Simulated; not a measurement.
All-electron atom: Db+ in [Rn] 5f14 6d2 7s2 (the NIST ground configuration).

Method: scalar-relativistic Kohn-Sham, PBEsol, spin-polarised, spherical densities, point nucleus; open shells are filled with parallel spins first (spin-orbit coupling, left out, can overturn this in heavy ions); computed with a radial shooting solver on a logarithmic mesh with Libxc functionals.

Energy parts (hartree):
part                        energy
total                  -39510.3974
kinetic                 50209.6061
electron-nucleus      -103445.8696
Hartree                 14321.0342
exchange-correlation     -595.1681

Orbitals (lengths in bohr, moments of r in powers of bohr):
1s up: occ. 1; eigenvalue (hartree) -5965.688; <1/r> 161.9
1s down: occ. 1; eigenvalue (hartree) -5965.688; <1/r> 161.9
2s up: occ. 1; eigenvalue (hartree) -1177.667; <1/r> 38.14
2s down: occ. 1; eigenvalue (hartree) -1177.666; <1/r> 38.14
2p up: occ. 3; eigenvalue (hartree) -918.8944; <1/r> 28.72
2p down: occ. 3; eigenvalue (hartree) -918.8932; <1/r> 28.72
3s up: occ. 1; eigenvalue (hartree) -309.6628; <1/r> 13.76
3s down: occ. 1; eigenvalue (hartree) -309.6625; <1/r> 13.76
3p up: occ. 3; eigenvalue (hartree) -239.9967; <1/r> 11.19
3p down: occ. 3; eigenvalue (hartree) -239.9964; <1/r> 11.19
3d up: occ. 5; eigenvalue (hartree) -192.6010; <1/r> 10.19
3d down: occ. 5; eigenvalue (hartree) -192.6002; <1/r> 10.19
4s up: occ. 1; eigenvalue (hartree) -85.13792; <1/r> 6.023
4s down: occ. 1; eigenvalue (hartree) -85.13692; <1/r> 6.023
4p up: occ. 3; eigenvalue (hartree) -62.57229; <1/r> 5.037
4p down: occ. 3; eigenvalue (hartree) -62.57136; <1/r> 5.037
4d up: occ. 5; eigenvalue (hartree) -44.51310; <1/r> 4.530
4d down: occ. 5; eigenvalue (hartree) -44.51199; <1/r> 4.530
4f up: occ. 7; eigenvalue (hartree) -26.84768; <1/r> 4.186
4f down: occ. 7; eigenvalue (hartree) -26.84668; <1/r> 4.186
5s up: occ. 1; eigenvalue (hartree) -20.66758; <1/r> 2.818
5s down: occ. 1; eigenvalue (hartree) -20.66525; <1/r> 2.818
5p up: occ. 3; eigenvalue (hartree) -13.32188; <1/r> 2.346
5p down: occ. 3; eigenvalue (hartree) -13.31996; <1/r> 2.346
5d up: occ. 5; eigenvalue (hartree) -6.97500; <1/r> 1.983
5d down: occ. 5; eigenvalue (hartree) -6.97307; <1/r> 1.983
5f up: occ. 7; eigenvalue (hartree) -1.18564; <1/r> 1.463
5f down: occ. 7; eigenvalue (hartree) -1.17787; <1/r> 1.468
6s up: occ. 1; eigenvalue (hartree) -3.43261; <1/r> 1.212
6s down: occ. 1; eigenvalue (hartree) -3.41836; <1/r> 1.216
6p up: occ. 3; eigenvalue (hartree) -1.68836; <1/r> 0.9192
6p down: occ. 3; eigenvalue (hartree) -1.65834; <1/r> 0.9255
6d up: occ. 2; eigenvalue (hartree) -0.41095; <1/r> 0.5616
6d down: occ. 0; eigenvalue (hartree) -0.36704; <1/r> 0.5577
7s up: occ. 1; eigenvalue (hartree) -0.51209; <1/r> 0.4392
7s down: occ. 1; eigenvalue (hartree) -0.47200; <1/r> 0.4300

The highest occupied level is 6d up at -11.182 eV. The density falls to 0.001 e/bohr^3 at r = 4.49 bohr.

Timing: the calculation behind this needed 0.65 s (wall time) on one thread (processor not recorded).
